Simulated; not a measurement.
The numbers below are computed, except where a source is named.
Ne, 10 electrons, occupied as [He] 2s2 2p5.5 3p0.5 (fractional occupations, a model configuration). Level of theory: scalar-relativistic Kohn-Sham, r2SCAN, spin-polarised, spherical densities, finite nucleus; open shells are filled with parallel spins first; meta-GGA in the generalised Kohn-Sham scheme; Fermi nuclear charge, rms radius 3.0055 fm (a radial shooting solver on a logarithmic mesh with Libxc functionals).

X-ray form factor f0, the Fourier transform of the density (f0(0) = 10):

| sin(theta)/lambda (1/angstrom) | f0 (electrons) |
|---|---|
| 0.05 | 9.442 |
| 0.1 | 8.923 |
| 0.15 | 8.311 |
| 0.2 | 7.564 |
| 0.25 | 6.767 |
| 0.3 | 5.981 |
| 0.4 | 4.597 |
| 0.5 | 3.547 |
| 0.6 | 2.810 |
| 0.8 | 1.985 |
| 1 | 1.615 |
| 1.25 | 1.382 |
| 1.5 | 1.218 |
| 2 | 0.929 |

Time and hardware: the run behind this took 0.26 s on one thread (processor not recorded).
